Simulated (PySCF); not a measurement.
Electron correlation in Bh⁹³⁺ (bohrium, charge +93)

Starting occupation: [Ne] 3s2 3p2, 3p1/2 with m_j = -1/2, +1/2. All numbers are calculated (PySCF 2.14, X2C-1e with screened-nucleus spin-orbit coupling, Gaussian nucleus, in an uncontracted even-tempered set (17 s from 44 bohr⁻², ratio 2.4; 15 p from 58 bohr⁻², ratio 2.4; 4 d from 190 bohr⁻², ratio 2.6; 4 f from 280 bohr⁻², ratio 2.6)). Frozen: 1s2; 12 electrons correlated; the 44 highest virtual spinors left out.

MP2 pair energies summed by pair of shells (mhartree):

```csv
pair,energy,share (%)
2p3/2-2p3/2,-106.98,16.9
2p1/2-2p3/2,-97.79,15.5
2p3/2-3p1/2,-59.16,9.3
3p1/2-3s1/2,-55.19,8.7
2p3/2-3s1/2,-52.64,8.3
2p3/2-2s1/2,-51.53,8.1
3s1/2-3s1/2,-40.48,6.4
3p1/2-3p1/2,-36.48,5.8
2p1/2-2s1/2,-30.60,4.8
2p1/2-2p1/2,-25.49,4.0
2s1/2-2s1/2,-16.72,2.6
2p1/2-3p1/2,-16.50,2.6
2p1/2-3s1/2,-16.48,2.6
2s1/2-3p1/2,-14.85,2.3
2s1/2-3s1/2,-11.84,1.9
```

Total MP2 correlation energy: -632.73 mhartree.

At this charge the one-electron X2C treatment keeps the bare 1/r₁₂, with no two-electron picture change or Breit term. The effect here is smaller than on the frozen 1s shell.

Run time: the PySCF run behind this took 0.83 s of wall time on one thread of AMD EPYC 7R13. The host was shared, so the time is rough. Work shared with other runs, such as the integrals, isn't counted.
